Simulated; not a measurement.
The gradient vanishes at this geometry of SeCl2.

```xyz
3

Se    -0.0012    -0.0106     0.9055
Cl     1.0848     1.2852    -0.4364
Cl    -1.0836    -1.2746    -0.4691
```
Charge 0, spin multiplicity 1.

Problem. Minimum or saddle, according to r2SCAN/def2-TZVP, unrestricted?

Solution. Minimum. Harmonic wavenumbers (cm⁻¹): 158, 396, 422. No other multiplicity that converged ends lower. At this point <S²> = 0.00.
